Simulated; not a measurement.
An input meant for C₁₂H₁₅OS, that is phenacyltetrahydrothiophenium with one electron more (charge 0, doublet; atoms displaced at random, 0.15 Å in each coordinate).

```yaml
crystal:
  periodic: [false, false, false]
  atoms:
    - {symbol: O, position_ang: [-0.243265, -1.248758, 1.713943]}
    - {symbol: C, position_ang: [-0.759943, -0.547310, 1.107591]}
    - {symbol: C, position_ang: [0.144497, 1.043966, 0.165023]}
    - {symbol: S, position_ang: [1.798779, 0.649922, 1.023348]}
    - {symbol: C, position_ang: [2.782925, 1.794247, -0.263376]}
    - {symbol: C, position_ang: [3.523561, 1.409939, -1.302582]}
    - {symbol: C, position_ang: [3.721856, -0.042274, -0.282898]}
    - {symbol: C, position_ang: [2.597711, -0.750588, 0.369546]}
    - {symbol: h, position_ang: [-1.959209, -0.572635, 0.666175]}
    - {symbol: C, position_ang: [-2.810503, -1.840010, 0.987510]}
    - {symbol: C, position_ang: [-4.048114, -1.698770, 0.869151]}
    - {symbol: C, position_ang: [-4.822389, -0.903044, -0.224628]}
    - {symbol: C, position_ang: [-4.174795, 0.026591, -0.793374]}
    - {symbol: C, position_ang: [-2.901967, 0.214523, -0.215300]}
    - {symbol: H, position_ang: [-0.225991, 1.812425, 0.472055]}
    - {symbol: H, position_ang: [-0.090117, 0.514621, -1.048692]}
    - {symbol: H, position_ang: [2.479081, 2.452421, -0.501111]}
    - {symbol: H, position_ang: [3.358129, 2.295435, 0.797204]}
    - {symbol: H, position_ang: [2.831083, 0.904503, -1.841839]}
    - {symbol: H, position_ang: [4.075791, 1.628907, -1.451906]}
    - {symbol: H, position_ang: [4.755760, -0.072580, -0.025006]}
    - {symbol: H, position_ang: [4.217551, -1.060092, -1.425373]}
    - {symbol: H, position_ang: [1.827552, -1.160673, -0.018249]}
    - {symbol: H, position_ang: [2.607804, -1.059835, 1.212404]}
    - {symbol: H, position_ang: [-2.310673, -2.292952, 1.906897]}
    - {symbol: H, position_ang: [-4.866753, -2.290440, 1.350008]}
    - {symbol: H, position_ang: [-6.144103, -0.900780, -0.316598]}
    - {symbol: H, position_ang: [-4.436116, 0.777413, -1.359362]}
    - {symbol: H, position_ang: [-2.078270, 1.198040, -1.126230]}
basis:
  gaussian: {orbitals: cc-pVDZ}
magnetization: {spin_polarized: true, initial_magnetization: 1}
hamiltonian: {xc: {name: B97M-V}}
scf: {omitted_lower_state_checks: [starts]}
```

```sh
$ dft run in.yaml --threads 4 --pin off --events-out ev --progress --plain --max-ram 6963MiB
```

Predict how the program answers.

The input was rejected before any iteration. An element symbol is wrong.
```
Error: YAML parse error: error: line 12 column 16: `h` is not an element symbol (H … Og, case-exact)
10 |     - {symbol: C, position_ang: [3.721856, -0.042274, -0.282898]}
11 |     - {symbol: C, position_ang: [2.597711, -0.750588, 0.369546]}
12 |     - {symbol: h, position_ang: [-1.959209, -0.572635, 0.666175]}
13 |     - {symbol: C, position_ang: [-2.810503, -1.840010, 0.987510]}
14 |     - {symbol: C, position_ang: [-4.048114, -1.698770, 0.869151]}
```

Run time: the run behind this (29 atoms in its input) lasted 0.05 s of wall time on 4 threads of Arm Neoverse V1. The host was shared, so the time is rough. The program was a development build.
